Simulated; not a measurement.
One start relaxed at several levels (unnamed code in def2-TZVP; correlated levels with the program's default frozen cores; r2SCANh unrestricted, CAM-B3LYP unrestricted, MP2 restricted, CCSD(T) restricted): GeH4, multiplicity 1.

```xyz
5

Ge    -0.0139    -0.0286    -0.0079
H     -0.5965    -0.8205    -1.0667
H      0.5508    -0.8630     1.0727
H     -1.0168     0.8897     0.5719
H      1.0764     0.8224    -0.5701
```
Charge 0, spin multiplicity 1.

MP2 started from a stationary point reached with r2SCANh/def2-TZVP; CCSD(T) started from a stationary point reached with r2SCANh/def2-TZVP. Bonds are judged by distance (1.2 times the sum of covalent radii, 1.32 for bridging hydrogen, 1.5 where pieces are held stiffly; atoms across a flat four-ring of two O, N, S or halogen bridges, and doubly bridged s-block atoms, are not joined).

```
level      first stationary point  lowering from it (kcal/mol)          final structure  point group  Ge–H bonds (Å)  lowest mode (cm⁻¹)  rough cost (core-s, shared machine)
---------  ----------------------  ---------------------------  -----------------------  -----------  --------------  ------------------  -----------------------------------
r2SCANh                   minimum                          0.0  same bonds, tetrahedral           Td           1.528                 827                                   60
CAM-B3LYP                 minimum                          0.0  same bonds, tetrahedral           Td           1.529                 838                                   50
MP2                       minimum                          0.0  same bonds, tetrahedral           Td           1.525                 851        20 (from a pre-relaxed start)
CCSD(T)                   minimum                          0.0  same bonds, tetrahedral           Td               ?                   ?       100 (from a pre-relaxed start)
```

### Question
Estimate the withheld CCSD(T) entries.

### Answer

- CCSD(T), Ge–H bonds (Å): 1.533
- CCSD(T), lowest mode (cm⁻¹): 832

No other multiplicity that converged ends lower.
r2SCANh, CAM-B3LYP: At the end point <S²> = 0.00.
